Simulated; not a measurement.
Frontier orbitals of CH₅FGeTeZn, SMILES `[CH3][Zn][Te][GeH2][F]`.

```xyz
10

C     0.863   -2.085   -0.845
Zn   -0.469   -0.727   -0.436
Te   -2.530    0.723   -0.113
Ge   -0.742    2.165    0.907
F     0.690    1.122    0.667
H     0.514   -3.076   -0.551
H     1.080   -2.097   -1.915
H     1.784   -1.859   -0.304
H    -0.387    3.462    0.163
H    -0.802    2.372    2.428
```

Charge 0, multiplicity 1. For Zn the d shell is correlated and the shells below it are frozen. Correlated methods include outer-core shells of Ge, Te, which these sets cover unevenly. Scalar relativity is left out up to krypton. Te: def2 effective core potential. Geometry: relaxed with PBE0-D4/def2-TZVP. It is one conformer, not always the lowest. Basis def2-TZVPP, the Gaussian-basis code of the program.

```json
{"functional": "LDA (SPW92)", "HOMO (eV)": "-5.66", "LUMO (eV)": "-2.12", "gap (eV)": "3.54"}
{"functional": "PBE", "HOMO (eV)": "-5.51", "LUMO (eV)": "-1.86", "gap (eV)": "3.65"}
{"functional": "BLYP", "HOMO (eV)": "-5.33", "LUMO (eV)": "-1.77", "gap (eV)": "3.56"}
{"functional": "B97M-V", "HOMO (eV)": "-5.77", "LUMO (eV)": "-1.69", "gap (eV)": "4.08"}
{"functional": "PBE0", "HOMO (eV)": "-6.52", "LUMO (eV)": "-1.09", "gap (eV)": "5.43"}
{"functional": "B3LYP", "HOMO (eV)": "-6.29", "LUMO (eV)": "-1.31", "gap (eV)": "4.98"}
{"functional": "r2SCANh", "HOMO (eV)": "-6.14", "LUMO (eV)": "-1.37", "gap (eV)": "4.77"}
{"functional": "ωB97M-V", "HOMO (eV)": "-8.56", "LUMO (eV)": "0.59", "gap (eV)": "9.15"}
{"functional": "HF", "HOMO (eV)": "-8.68", "LUMO (eV)": "1.80", "gap (eV)": "10.48"}
```

Q: What is the vertical ionisation energy at frozen-core CCSD(T)/def2-TZVPP? (Estimate.)

A: the program gave: 8.42 eV (T1 of the cation 0.013).

Against PBE, PBE0 changes HOMO and LUMO by −1.01 and +0.78 eV, ωB97M-V by −3.04 and +2.46 eV. A gap of 3.65 eV thus becomes 9.15 eV for the same molecule, so an orbital gap means little without its functional. A positive LUMO is unbound and depends on the basis. −ε(HOMO) differs from that ionisation energy by −2.90 eV with PBE and +0.14 eV with ωB97M-V.

B3LYP here is the variant with VWN-RPA as its local correlation; programs differ in this.

Wall times of runs on this molecule (10 atoms): PBE0-D4/def2-TZVPP single point, 1.9 s; B97M-V/def2-TZVPP single point, 2.6 s; wB97M-V/def2-TZVPP single point, 3.1 s; PBE0-D4/def2-TZVP relaxation, 21 s; PBE0-D4/def2-TZVP vibrational analysis, 82 s. They ran on one NVIDIA H100 GPU, with 2 threads of AMD EPYC 7R13. The hosts and some GPUs were shared with other jobs. The program was a development build.
